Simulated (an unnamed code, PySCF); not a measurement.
CH4N (SMILES [CH2]N), doublet, at a GFN2-xTB geometry. Base run: CASSCF(5,4)/6-31G run with PySCF.

Here is a job for PySCF.
```python
from pyscf import gto, scf, mcscf
import numpy

mol = gto.Mole()
mol.atom = '''
    C     0.11969841    0.72071728   -0.00763830
    N    -0.08484190   -0.65766184    0.00683957
    H    -0.51938453   -1.00090422    0.85240262
    H    -0.52837018   -1.01721263   -0.82720202
    H     0.46666690    1.15768540    0.90941225
    H     0.45679066    1.13976065   -0.93666007
'''
mol.basis = '6-31g'
mol.spin = 1
mol.verbose = 4
mol.build()

mf = scf.ROHF(mol)
mf.kernel()
mc = mcscf.CASSCF(mf, 4, 5)
mc.fix_spin_(ss=0.75)
mc.kernel()
occ = numpy.linalg.eigvalsh(mc.fcisolver.make_rdm1(mc.ci, mc.ncas, mc.nelecas))[::-1]
ss = mc.fcisolver.spin_square(mc.ci, mc.ncas, mc.nelecas)[0]
print('natural occupations', occ.round(4), ' <S^2>', round(ss, 4))
```

Programs used: unnamed code, PySCF; a row that names a program was run with it.

Variants of this job, named by their change:

```csv
change,ΔE vs base (kcal/mol),natural occupations,<S^2> of the state
base,0.000,2.00 1.98 1.00 0.02,0.75
state_average = 2 states,13.72,-,-
"active space = 9 electrons, 7 orbitals",…,…,0.75
"code = unnamed; correction = SC-NEVPT2, all electrons",-105.6,-,-
"active space = 7 electrons, 9 orbitals",…,…,0.75
code = unnamed,-2.38,-,-
fix_spin_ = off,0.000,2.00 1.98 1.00 0.02,0.75
orbitals = fixed (CASCI),12.23,2.00 2.00 1.00 0.00,0.75
"active space = 7 electrons, 8 orbitals",-30.03,1.98 1.98 1.98 1.00 0.02 0.02 0.02 0.01,0.75
correction = SC-NEVPT2,-106.9,2.00 1.98 1.00 0.02,0.75
"active space = 7 electrons, 7 orbitals",…,…,0.75
```

**Question.** Complete the blanks.

**Answer.** 
- active space = 9 electrons, 7 orbitals, ΔE vs base (kcal/mol): -16.09
- active space = 9 electrons, 7 orbitals, natural occupations: 2.00 2.00 1.98 1.98 1.00 0.02 0.02
- active space = 7 electrons, 9 orbitals, ΔE vs base (kcal/mol): -34.92
- active space = 7 electrons, 9 orbitals, natural occupations: 1.98 1.98 1.97 1.00 0.02 0.02 0.01 0.01 0.00
- active space = 7 electrons, 7 orbitals, ΔE vs base (kcal/mol): -23.75
- active space = 7 electrons, 7 orbitals, natural occupations: 1.98 1.98 1.98 1.00 0.02 0.02 0.02

Active orbitals are taken around the Fermi level unless the row says otherwise; CASSCF can end in different local minima, and two programs can end on different orbitals. State-averaged rows give the lowest state.

Open shells are given as the SCF converged; they aren't shown to be the lowest states, and a large step between rows can be another state.
